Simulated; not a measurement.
Results of a calculation; reference values are marked as such.
Bk, 97 electrons, occupied as [Rn] 5f9 7s2. Level of theory: scalar-relativistic Kohn-Sham, LDA (Slater exchange, Perdew-Wang correlation), spin-polarised, spherical densities, point nucleus; open shells are filled with parallel spins first (spin-orbit coupling, left out, can overturn this in heavy ions) (a radial shooting solver on a logarithmic mesh with Libxc functionals). Some entries of the table are withheld. Estimate them.

orbital  occ.  eigenvalue (eV)  <1/r> (bohr^-1)  <r^2> (bohr^2)
1s down     1        -132275.0            136.0       0.0002240
1s up       1        -132275.0            136.0       0.0002240
2s up       1        -25245.87            32.06        0.003325
2s down     1        -25245.83            32.06        0.003325
2p up       3        -20534.28            25.85        0.003070
2p down     3        -20534.24            25.85        0.003070
3s up       1        -6480.152            11.74         0.02133
3s down     1        -6479.572            11.74         0.02133
3p up       3        -5190.101            10.02         0.02342
3p down     3        -5189.496            10.02         0.02342
3d up       5        -4167.682            9.235         0.01959
3d down     5        -4167.189            9.235         0.01959
4s up       1        -1699.878            5.140         0.09734
4s down     1        -1699.446            5.139         0.09734
4p up       3        -1279.818            4.446          0.1155
4p down     3        -1279.418            4.445          0.1155
4d up       5        -891.1421            4.014          0.1252
4d down     5        -890.7020            4.014          0.1251
4f up       7        -490.3836            3.677          0.1204
4f down     7        -489.7708            3.677          0.1203
5s up       1        -386.5366            2.361          0.4033
5s down     1        -384.6687            2.366          0.4021
5p up       3        -253.1718            2.014          0.5191
5p down     3        -250.8467            2.019          0.5173
5d up       5        -122.4424            1.684          0.7088
5d down     5        -119.7507            1.688          0.7068
6s up       1         -55.7390            1.002           1.958
6s down     1         -53.2736           0.9940           1.987
6p up       3         -24.6815           0.7719           3.180
6p down     3         -22.8958           0.7584           3.290
5f up       7          -4.7680            1.101           1.914
7s up       1          -4.2540              (1)           17.17
7s down     1          -3.9983              (2)           18.15
5f down     2          -2.2419            1.074           2.197
6d up       0          -1.2774           0.3757             (3)
7p up       0          -0.9843           0.2018           43.44
7p down     0          -0.9205           0.1964           45.78
6d down     0          -0.8494           0.3378             (4)

Answer. 
(1) 7s up <1/r> (bohr^-1): 0.3214
(2) 7s down <1/r> (bohr^-1): 0.3120
(3) 6d up <r^2> (bohr^2): 15.99
(4) 6d down <r^2> (bohr^2): 20.51

Timing: the run behind this needed 0.4 s of wall time on one thread (processor not recorded).
